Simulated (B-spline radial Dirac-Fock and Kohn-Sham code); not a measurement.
How core holes in Th²⁺ decay

System: thorium as Th²⁺, configuration [Rn] 5f1 6d1.

Input of the calculation (task.json; shells as n, l, electrons):

```json
{"items": [{
  "Z": 90,
  "q": 2,
  "cfg": [[1, 0, 2], [2, 0, 2], [2, 1, 6], [3, 0, 2], [3, 1, 6], [3, 2, 10], [4, 0, 2], [4, 1, 6], [4, 2, 10], [4, 3, 14], [5, 0, 2], [5, 1, 6], [5, 2, 10], [5, 3, 1], [6, 0, 2], [6, 1, 6], [6, 2, 1]],
  "A": 232,
  "rrms": 5.7848,
  "do": ["binding", "quiet", "decay"],
  "holes": ["K", "L1", "L2", "L3", "M1", "M2", "M3", "M4", "M5", "N1", "N2", "N3", "N4", "N5", "N6", "N7"]
}]}
```

Launch: `python xray_run.py task.json out`

Model: one-electron (LDA, Dirac) transition rates at Dirac-Fock energies. Program: a radial atomic solver.

Partial widths are in eV. Coster-Kronig decay leaves a hole in the same principal shell; its rates are the weakest part of the model, often 1.5 to 2.5 times too large and more for N holes. Holes without an open Auger channel, or with an unreliable SCF state, are not listed.

```
      hole  radiative  Auger  Coster-Kronig  total  fluorescence yield  lifetime (fs)
    K (1s)       83.1   1.98              0   85.1               0.977        0.00773
   L1 (2s)       2.20   2.21           11.2   15.6               0.141         0.0422
L2 (2p1/2)       3.79   3.09          0.840   7.72               0.491         0.0852
L3 (2p3/2)       3.22   4.48              0   7.70               0.419         0.0855
   M1 (3s)      0.101   1.58           17.7   19.4             0.00518         0.0339
M2 (3p1/2)      0.110   1.69           12.7   14.5             0.00758         0.0454
M3 (3p3/2)      0.122   2.30           8.00   10.4              0.0117         0.0631
M4 (3d3/2)      0.154   3.13          0.224   3.51              0.0439          0.188
M5 (3d5/2)      0.143   3.34              0   3.48              0.0411          0.189
   N1 (4s)    0.00546  0.390           13.8   14.2            0.000384         0.0463
N2 (4p1/2)    0.00699  0.424           12.8   13.3            0.000527         0.0496
N3 (4p3/2)    0.00493  0.476           8.94   9.42            0.000524         0.0699
N4 (4d3/2)    0.00354  0.588           5.40   5.99            0.000591          0.110
N5 (4d5/2)    0.00277  0.672           5.75   6.43            0.000431          0.102
N6 (4f5/2)   9.41e-05  0.146              0  0.146            0.000645           4.51
N7 (4f7/2)   8.59e-05  0.162              0  0.162            0.000530           4.06
```
